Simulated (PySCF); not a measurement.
**Rn⁺: excitation energy**

Rn⁺ [Xe] 4f14 5d10 6s2 6p5 (2P) → Rn⁺ [Xe] 4f14 5d10 6s1 6p6 (2S), as a difference of total energies. All numbers are calculated (PySCF 2.14, the spin-free X2C one-electron Hamiltonian (Gaussian nucleus), in aug-cc-pwCVTZ-DK3 with one added diffuse shell each of s, d, f type (12s10p9d6f1g, 138 functions)). The calculations carry no spin-orbit coupling.

```
 method  excitation energy (cm⁻¹)
    UHF                    138590
  TPSSh                    121110
r2SCANh                    123890
```
